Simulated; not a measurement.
A set of 12 reactions (ligand exchange), with CCSD(T)/CBS values in kJ/mol:

```csv
reaction,ΔE
`[SiH3]O[SiH2]BS` + CH₃SH → `CS[SiH2]O[SiH3]` + `BS`,-78.7
`[CH3][AlH][SiH2][SeH]` + H₂Se → `[SeH][SiH2][SeH]` + `[CH3][AlH2]`,-57.0
`[OH][Hf]([F])([F])[F]` + HI → `[F][Hf]([F])([F])[I]` + H₂O,-15.3
`C[S][Cd][OH]` + H₂S → `[OH][Cd][SH]` + CH₃SH,-12.4
`CB[Te]C` + `O[AsH2]` → `C[Te][AsH]O` + `BC`,14.3
`[SiH3]N([SiH3])[Si]Br` + H–F → `F[Si]N([SiH3])[SiH3]` + HBr,-33.9
`[SiH3][O][Al]([Cl])[Cl]` + H₂S → `[SiH3][O][Al]([SH])[Cl]` + HCl,44.4
`[AlH2][SiH2]P` + CH₃OH → `CO[SiH2]P` + `[AlH3]`,-80.9
`OBC(F)[SiH3]` + `[NH2][GaH2]` → `OB[NH][GaH2]` + `FC[SiH3]`,-89.6
`C=C[Si](N)(N)F` + HBr → `C=C[Si](N)(N)Br` + H–F,46.2
`COBO` + HCl → `OBCl` + CH₃OH,43.9
`[CH3][In]([Cl])[SeH]` + `CCO` → `CC[O][In]([CH3])[Cl]` + H₂Se,78.3
```

Gas-phase electronic energies from the program, PBE0-D4/def2-TZVP geometries. CCSD(T)/CBS is the MP2 limit (def2-TZVPP, def2-QZVPP) plus CCSD(T) − MP2 in def2-TZVPP, frozen cores. This one scheme is used for every species. Functionals use def2-TZVPP. B3LYP here is the variant with VWN-RPA as its local correlation; programs differ in this. def2 core potentials past Kr. For As, Br, Cd, Ga, Hf, I, In, Se, Te outer-core shells are correlated without core-valence functions, which leaves a few kJ/mol of doubt a bond. Scalar relativity is left out up to krypton. Each species was taken in one conformer, which may not be the lowest. Close contacts that the SMILES don't draw, and that count in the energies: Ga···O 2.21 Å in `OB[NH][GaH2]`.

(1) Give the mean, mean absolute and largest difference (level minus CCSD(T)/CBS, kJ/mol) for: PBE-D4, r2SCAN-D4, B3LYP-D4, ωB97M-V, B2PLYP, PBE, PBE0, SCS-MP2/def2-TZVPP, CCSD/def2-TZVPP, CCSD(T)/def2-TZVPP, HF/def2-QZVPP, MP2/def2-QZVPP, HF/CBS(def2), CCSD/CBS(def2). (Best estimate.)

The largest T1 diagnostic in the set is 0.016, for `[OH][Hf]([F])([F])[F]` (customary mark 0.02).

CCSD(T)/CBS is a level of theory with its own doubt, and the functionals carry their triple-zeta basis error, so these figures describe this set and don't rank the functionals.

## Answers

(1) The program gave:
| level | mean | mean absolute | largest |
| --- | --- | --- | --- |
| PBE-D4 | 3.4 | 6.7 | 21.1 |
| r2SCAN-D4 | 0.8 | 2.7 | 8.1 |
| B3LYP-D4 | 0.7 | 4.4 | -11.5 |
| ωB97M-V | -0.8 | 3.9 | -9.5 |
| B2PLYP | 0.3 | 4.2 | 12.8 |
| PBE | 4.4 | 6.9 | 23.4 |
| PBE0 | 3.4 | 5.3 | 18.0 |
| SCS-MP2/def2-TZVPP | -1.8 | 4.0 | -11.5 |
| CCSD/def2-TZVPP | 1.6 | 4.8 | -11.4 |
| CCSD(T)/def2-TZVPP | 1.2 | 3.6 | 7.5 |
| HF/def2-QZVPP | -1.5 | 12.1 | -28.5 |
| MP2/def2-QZVPP | -3.2 | 4.6 | -10.2 |
| HF/CBS(def2) | -1.5 | 12.2 | -28.9 |
| CCSD/CBS(def2) | 0.3 | 1.9 | -4.5 |

Wall times of runs on species here (2 to 14 atoms): PBE-D4/def2-TZVPP single point (41 runs), 0.2 to 8 s each on 2 to 4 threads, plus one NVIDIA H100 GPU for 4 of the runs; r2SCAN-D4/def2-TZVPP single point (41 runs), 0.45 to 7.5 s each on 2 to 4 threads, plus one NVIDIA H100 GPU for 4 of the runs; CCSD(T)/def2-TZVPP single point (41 runs), 0.25 s to 5.3 min each on 2 to 4 threads, plus one NVIDIA H100 GPU for 5 of the runs; PBE0-D4/def2-TZVP vibrational analysis (34 runs), 0.8 s to 3.4 min each on 2 to 4 threads, plus one NVIDIA H100 GPU for 2 of the runs. They ran on various AMD EPYC, Arm Neoverse and Intel Xeon processors (where recorded). Some hosts and some GPUs were shared with other jobs. The program was a development build.
